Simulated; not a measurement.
Reactions of Cl2H2S2Sn (`[SH][Sn]([SH])([Cl])[Cl]`).

Isolated molecules relaxed with PBE0-D4/def2-TZVP; ΔE leaves out vibrations. CCSD(T)/CBS adds triple-zeta CCSD(T) − MP2 to the extrapolated MP2 energy (def2 sets, frozen cores). This one scheme is used for every species. DFT in def2-TZVPP. def2 core potentials past Kr. For Ge, In, Sn outer-core shells are correlated without core-valence functions, which leaves a few kJ/mol of doubt a bond. Scalar relativity is left out up to krypton. Each species was taken in one conformer, which may not be the lowest.

```csv
reaction,CCSD(T)/CBS(def2) (kcal/mol)
`[SH][Sn]([SH])([Cl])[Cl]` + `SB(S)S` → `[SH][Sn]([SH])([SH])[Cl]` + `SB(S)Cl`,?
`[SH][Sn]([SH])([Cl])[Cl]` + `C[O][In]([NH2])[SH]` → `C[O][Sn]([SH])([Cl])[Cl]` + `[NH2][In]([SH])[SH]`,-6.9
`[SH][Sn]([SH])([Cl])[Cl]` + `[F][GeH]1[CH2][NH]1` → `[SH][SnH]([Cl])[Cl]` + `[F][Ge@H]1[NH][C@@H]1S`,27.2
`[SH][Sn]([SH])([Cl])[Cl]` + CH₄ → `[CH3][Sn]([SH])([Cl])[Cl]` + H₂S,15.4
`[SH][Sn]([SH])([Cl])[Cl]` + `N[SiH]([SiH3])Cl` → `[SH][Sn]([Cl])([Cl])[Cl]` + `N[SiH]([SiH3])S`,6.7
`[SH][Sn]([SH])([Cl])[Cl]` + `F[SiH2][GeH3]` → `[SH][SnH]([Cl])[Cl]` + `F[SiH](S)[GeH3]`,-0.7
`[SH][Sn]([SH])([Cl])[Cl]` + `CO[CH2][ZnH]` → `C[O][Sn]([SH])([Cl])[Cl]` + `S[CH2][ZnH]`,?
`[SH][Sn]([SH])([Cl])[Cl]` + `Cl[SiH]1C[SiH2]1` → `[SH][Sn]([Cl])([Cl])[Cl]` + `S[SiH]1C[SiH2]1`,3.1
```

Question: Fill in the missing values. (Best estimate.)

Answer: Computed: `[SH][Sn]([SH])([Cl])[Cl]` + `SB(S)S` → `[SH][Sn]([SH])([SH])[Cl]` + `SB(S)Cl`: +1.1 kcal/mol; `[SH][Sn]([SH])([Cl])[Cl]` + `CO[CH2][ZnH]` → `C[O][Sn]([SH])([Cl])[Cl]` + `S[CH2][ZnH]`: -1.1 kcal/mol.

Largest T1 diagnostic: 0.015, for `C[O][In]([NH2])[SH]`.

Wall times of runs on species here (3 to 11 atoms): PBE0-D4/def2-TZVPP single point (22 runs), 0.25 to 14 s each on 2 to 4 threads, plus one NVIDIA H100 GPU for one of the runs; PBE0-D4/def2-TZVP vibrational analysis (19 runs), 1.7 s to 6.7 min each on 2 to 4 threads, plus one NVIDIA H100 GPU for one of the runs. They ran on various AMD EPYC, Arm Neoverse and Intel Xeon processors (where recorded). Some hosts and some GPUs were shared, so the times are rough. The program was a development build.
